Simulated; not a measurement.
`CN[SiH](C)F` → `[CH2]` (triplet) + `CN[SiH2]F` at 600 K and 1 bar (formal loss of a carbene).

Computed with an electronic-structure code on PBE0-D4/def2-TZVP structures; ΔE is electronic, products minus reactants. CCSD(T)/CBS adds triple-zeta CCSD(T) − MP2 to the extrapolated MP2 energy (def2 sets, frozen cores). This one scheme is used for every species. Triplets are unrestricted, without spin–orbit coupling. Each species was taken in one conformer, which may not be the lowest.

| species | CCSD(T)/CBS energy (Eh) | H − E (kJ/mol) | S (J/(mol·K)) |
| --- | --- | --- | --- |
| `CN[SiH](C)F` | -524.60225 | 340.2 | 460.6 |
| `[CH2]` (triplet) | -39.09499 | 66.5 | 220.8 |
| `CN[SiH2]F` | -485.32263 | 250.0 | 396.6 |

H − E and S are ideal-gas, rigid-rotor, harmonic terms from PBE0-D4/def2-TZVP, for one conformer and one mirror image of each species, with the whole ground term of open shells counted as degenerate. 1 Eh = 2625.50 kJ/mol, R = 8.31446 J/(mol·K).

Q: By hand: ΔE, ΔH, ΔS and ΔG.

A: ΔE = (-39.09499) + (-485.32263) − (-524.60225) = 0.18463 Eh = 484.7 kJ/mol. Δ(H − E) = 66.5 + 250.0 − 340.2 = -23.7, so ΔH = 461.0 kJ/mol. ΔS = 220.8 + 396.6 − 460.6 = 156.8 J/(mol·K). ΔG = 461.0 − 600 × (156.8)/1000 = 366.9 kJ/mol.

Q: By hand: the equilibrium constant, and the temperature at which ΔG would vanish if ΔH and ΔS stayed fixed.

A: log₁₀ K = −ΔG/(RT ln 10) = -31.9. ΔG = 0 at ΔH/ΔS = 2940 K, far beyond where these terms or the molecules hold.

The number of gas molecules changes by +1, which sets the sign of ΔS. A doubt of 5 kJ/mol in ΔE shifts log₁₀ K by 0.4 here. Other conformers and mirror images would add mixing entropy, several J/(mol·K) or more a flexible species. A triplet takes part, so the spin changes. These are equilibria of isolated gas molecules and say nothing of rates. Largest T1 diagnostic: 0.011 (customary marks: 0.02 for closed shells, 0.045 for open ones).

Wall-clock times of runs on species here (3 to 13 atoms): PBE0-D4/def2-TZVP relaxation (3 runs), 2.4 to 42 s each; PBE0-D4/def2-TZVP vibrational analysis (3 runs), 1.9 s to 3.5 min each. They ran on 2 to 4 threads of AMD EPYC 7R13 or Arm Neoverse V1. The hosts were shared, and the program was a development build.
